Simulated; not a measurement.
Compare A (`F/C=C1/BN1`) with its isomer B (`FB1C=NC1`).

Isolated molecules relaxed with PBE0-D4/def2-TZVP; ΔE leaves out vibrations. CBS: MP2 limit from def2 TZ/QZ plus the TZ coupled-cluster correction, frozen cores. DFT in def2-TZVPP. B3LYP here is the variant with VWN-RPA as its local correlation; programs differ in this. Close contacts that the SMILES don't draw, and that count in the energies: N···B 2.03 Å in `FB1C=NC1`.

Q: Which isomer does CCSD(T)/CBS put lower? Give the gap. (Best estimate.)

A: the program gave: B, by 174.8 kJ/mol.

Q: Give E(B) − E(A) in kJ/mol with MP2/def2-TZVPP, PBE0-D4, HF/def2-TZVPP, CCSD(T)/def2-TZVPP, B3LYP, PBE-D4, CCSD/def2-TZVPP. (An estimate is asked.)

A: Computed: MP2/def2-TZVPP -180.0, PBE0-D4 -156.4, HF/def2-TZVPP -179.7, CCSD(T)/def2-TZVPP -180.4, B3LYP -153.3, PBE-D4 -149.1, CCSD/def2-TZVPP -179.9. None reverses the order clearly.

Q: Does the order hold for the free energy at 298.15 K (harmonic terms from PBE0-D4)? (Estimate.)

A: Computed: Yes: G(B) − G(A) = -168.1 kJ/mol.

Largest T1 diagnostic: 0.014.

At CCSD(T), def2-SVP lies −5.2 kJ/mol from the extrapolated value and def2-TZVPP −5.6 kJ/mol. From r2SCAN to r2SCAN0 (25 % exact exchange), in def2-TZVPP and without D4, E(B) − E(A) moves by −4.8 kJ/mol.

Wall times of runs on species here (8 atoms): PBE-D4/def2-TZVPP single point (2 runs), 2.5 to 2.7 s each; PBE0-D4/def2-TZVP vibrational analysis (2 runs), 95 s to 1.9 min each. They ran on 2 threads of Arm Neoverse V1 or Intel Xeon Platinum 8488C. The hosts were shared, so the times are rough. The program was a development build.
